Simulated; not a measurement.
Species: Pm4+. Configuration: [Xe] 4f3. All-electron calculation, Dirac Kohn-Sham, PBE, spin-unpolarised, spherical densities, finite nucleus; open shells fill j = l - 1/2 first; Fermi nuclear charge, rms radius 4.962 fm. Program: a radial shooting solver on a logarithmic mesh with Libxc functionals.

X-ray form factor f0, the Fourier transform of the density (f0(0) = 57):

sin(theta)/lambda (1/angstrom),f0 (electrons)
0.05,56.394
0.1,54.680
0.15,52.130
0.2,49.096
0.25,45.913
0.3,42.829
0.4,37.425
0.5,33.094
0.6,29.533
0.8,23.905
1,19.939
1.25,16.763
1.5,14.549
2,10.795

Run time: the calculation behind this took 0.15 s (wall time) on one thread (processor not recorded).
